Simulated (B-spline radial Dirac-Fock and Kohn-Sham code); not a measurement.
These are calculated numbers from a radial atomic solver; the model is a relativistic independent-particle model: LDA orbitals of the hole state, radiative multipoles to third order, Auger rates from the Coulomb interaction with a continuum orbital, Dirac-Fock energies. Free neutral atoms.

Task: Order these holes by fluorescence yield, smallest first.
A. Pa L2 (2p1/2)
B. Ce L3 (2p3/2)
C. Ce K (1s)
D. Kr M4 (3d3/2)
E. Kr L2 (2p1/2)

Result: D (8.55e-05), E (0.0206), B (0.119), A (0.484), C (0.912).
